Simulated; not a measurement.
Reactions of `C[C](=O)[GaH2]`.

Computed with an electronic-structure code on PBE0-D4/def2-TZVP structures; ΔE is electronic, products minus reactants. CCSD(T)/CBS is the MP2 limit (def2-TZVPP, def2-QZVPP) plus CCSD(T) − MP2 in def2-TZVPP, frozen cores. This one scheme is used for every species. Double bonds are as drawn, so ΔE can hold a change between cis and trans. Functionals use def2-TZVPP. B3LYP here is the variant with VWN-RPA as its local correlation; programs differ in this. def2 core potentials past Kr. For Ga, Ge, In outer-core shells are correlated without core-valence functions, which leaves a few kJ/mol of doubt a bond. Scalar relativity is left out up to krypton. One conformer a species, not always the lowest. Close contacts that the SMILES don't draw, and that count in the energies: Ga···S 2.53 Å in `S[PH][GaH2]`.

| reaction | PBE-D4 (kJ/mol) | HF/CBS(def2) (kJ/mol) | B3LYP-D4 (kJ/mol) | ωB97M-V (kJ/mol) | CCSD(T)/CBS(def2) (kJ/mol) |
| --- | --- | --- | --- | --- | --- |
| `C[C](=O)[GaH2]` + `[OH][AlH2]` → `[AlH2][O][GaH2]` + `CC=O` | -86 | -130 | -101 | -100 | -99 |
| `C[C](=O)[GaH2]` + `O/C=C\F` → `[F][GaH2]` + `CC(=O)/C=C\O` | -247 | -245 | -249 | -247 | -244 |
| `C[C](=O)[GaH2]` + `PS` → `S[PH][GaH2]` + `CC=O` | -83 | -64 | -75 | -79 | -83 |
| `C[C](=O)[GaH2]` + `CN[SiH3]` → `CN[SiH2][GaH2]` + `CC=O` | -32 | -34 | -29 | -29 | -28 |
| `C[C](=O)[GaH2]` + `PP` → `P[PH][GaH2]` + `CC=O` | -70 | -59 | -63 | -66 | -72 |
| `C[C](=O)[GaH2]` + `c1cnoc1` → `Cc1ccon1` + `O=[CH][GaH2]` | 25 | 12 | 21 | 21 | 22 |
| `C[C](=O)[GaH2]` + H₂ → `[GaH3]` + `CC=O` | -24 | -74 | -34 | -39 | -31 |
| `C[C](=O)[GaH2]` + `[F][GeH2][CH2]Cl` → `C[CH](Cl)[GeH2][F]` + `O=[CH][GaH2]` | 31 | 28 | 29 | 27 | 26 |
| `C[C](=O)[GaH2]` + `O[SiH](F)F` → `CC(=O)O[SiH](F)F` + `[GaH3]` | -23 | -53 | -29 | -35 | -22 |
| `C[C](=O)[GaH2]` + `[InH3]` → `C[C](=O)[InH2]` + `[GaH3]` | 5 | 4 | 5 | 7 | 5 |

Largest T1 diagnostic: 0.018, for `C[C](=O)[InH2]`.

Wall times of runs on species here (2 to 12 atoms): PBE-D4/def2-TZVPP single point (24 runs), 0.1 to 7.5 s each on 2 to 4 threads, plus one NVIDIA H100 GPU for one of the runs; PBE0-D4/def2-TZVP vibrational analysis (22 runs), 0.15 s to 5.1 min each on 2 to 4 threads, plus one NVIDIA H100 GPU for 2 of the runs. They ran on various AMD EPYC and Arm Neoverse processors (where recorded). Some hosts and some GPUs were shared with other jobs. The program was a development build.
